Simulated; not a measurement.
Reactions of CH₆ClFO₂Si₂, SMILES `O[Si](O)(F)C[SiH2]Cl`.

Program: an electronic-structure code. Geometries: PBE0-D4/def2-TZVP. ΔE: electronic, gas phase. CCSD(T)/CBS adds triple-zeta CCSD(T) − MP2 to the extrapolated MP2 energy (def2 sets, frozen cores). This one scheme is used for every species, atoms too. Functionals use def2-TZVPP. Open shells (•) are unrestricted, without spin–orbit coupling. Spin–orbit coupling would lower the free atoms: a little for C, Cl, F, O, Si. One conformer a species, not always the lowest.

| reaction | PBE-D4 (kcal/mol) | CCSD(T)/CBS(def2) (kcal/mol) |
| --- | --- | --- |
| `O[Si](O)(F)C[SiH2]Cl` → `C[Si](O)(O)F` + `[SiH]Cl` | 49.3 | 50.7 |
| `O[Si](O)(F)C[SiH2]Cl` + CH₄ → `C[Si](O)(O)F` + `C[SiH2]Cl` | 4.0 | 3.8 |
| `O[Si](O)(F)C[SiH2]Cl` + H₂ → `O[SiH](O)F` + `C[SiH2]Cl` | 1.3 | 0.4 |
| `O[Si](O)(F)C[SiH2]Cl` + NH₃ → `N[Si](O)(O)F` + `C[SiH2]Cl` | -10.2 | -12.1 |
| `O[Si](O)(F)C[SiH2]Cl` + H₂ → `C[Si](O)(O)F` + `[SiH3]Cl` | 0.4 | -0.4 |
| `O[Si](O)(F)C[SiH2]Cl` → C• + Cl• + F• + 6 H• + 2 O• + 2 Si• | 1217.7 | 1214.6 |
| `O[Si](O)(F)C[SiH2]Cl` → `OC[SiH2]Cl` + `O[Si]F` | 87.8 | 95.1 |
| `O[Si](O)(F)C[SiH2]Cl` + HCl → `O[Si](O)(Cl)C[SiH2]Cl` + H–F | 9.7 | 11.3 |
| `O[Si](O)(F)C[SiH2]Cl` + silanol → `O[Si](O)(F)O[SiH3]` + `C[SiH2]Cl` | -23.4 | -27.5 |
| `O[Si](O)(F)C[SiH2]Cl` + `CO[SiH](O)F` → `CO[SiH](F)O[SiH2]Cl` + `C[Si](O)(O)F` | -21.3 | -24.5 |

Largest T1 diagnostic: 0.015, for `O[Si]F`.

Wall-clock times of runs on species here: PBE0-D4/def2-TZVP vibrational analysis (16 runs), 0.15 s to 3.5 min each. They ran on 2 to 4 threads of various AMD EPYC, Arm Neoverse and Intel Xeon processors (where recorded), plus one NVIDIA H100 GPU for one of the runs. Some shared hosts and GPUs; development build.
